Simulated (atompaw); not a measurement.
# PBE PAW (atompaw) dataset for N (Z = 7), scalar-relativistic all-electron reference.

| Quantity | Value |
| --- | --- |
| Element | nitrogen (N) |
| Generator | atompaw 4.2.0.5 |
| Type | PAW |
| Functional | PBE |
| Relativity | scalar-relativistic |
| Frozen core | [He] |
| Valence charge | 5 |
| Reference configuration | 2s2 2p2 (charge +1) |
| Partial waves | 2s (bound): rc 1.50 bohr; 2s channel at 2.15 Ry: rc 1.50 bohr; 2p (bound): rc 1.50 bohr; 2p channel at 0.2 Ry: rc 1.50 bohr; 3d channel at -0.15 Ry: rc 1.45 bohr; 3d channel at 2.35 Ry: rc 1.50 bohr |
| Local potential | ultrasoft scheme with l = 3 at 0.5 Ry, radius 1.10 bohr |
| Core correction | smooth core density matched at 0.95 bohr |
| Augmentation charge | sinc compensation charge, radius 1.40 bohr; PAW radius 1.50 bohr; waves and projectors: custom polynom2 7 10 vanderbiltortho |

All-electron outer shells of the reference configuration (PBE, scalar-relativistic, ld1.x):

| shell | level (eV) | outermost node (bohr) | outermost maximum (bohr) |
| --- | --- | --- | --- |
| 2s | -32.46 | 0.32 | 0.99 |
| 2p | -20.69 | – | 0.92 |

(1) Estimate the cutoffs (Ry, on a coarse ladder) from which the occupation-weighted sum of valence levels, in a spherical-Bessel basis at the reference potential, stays within 10 and 1 mRy of its value at 400 Ry.

(2) What does a ghost test show?

(3) Is the overlap operator S = 1 + Σ q|β⟩⟨β| positive definite (Bessel basis up to 400 Ry)?

(4) Which valence shell sets the plane-wave cutoff?

Answers

(1) 21 Ry and 30 Ry.

(2) No extra level below or beside the all-electron valence levels (s, p, d, f tested).

(3) Yes: its lowest eigenvalue is 0.56 (s channel).

(4) 2p: its level needs 25 Ry to come within 1 mRy, against 15 Ry for 2s.

The atompaw run behind this took 0.45 s on one thread (processor not recorded).
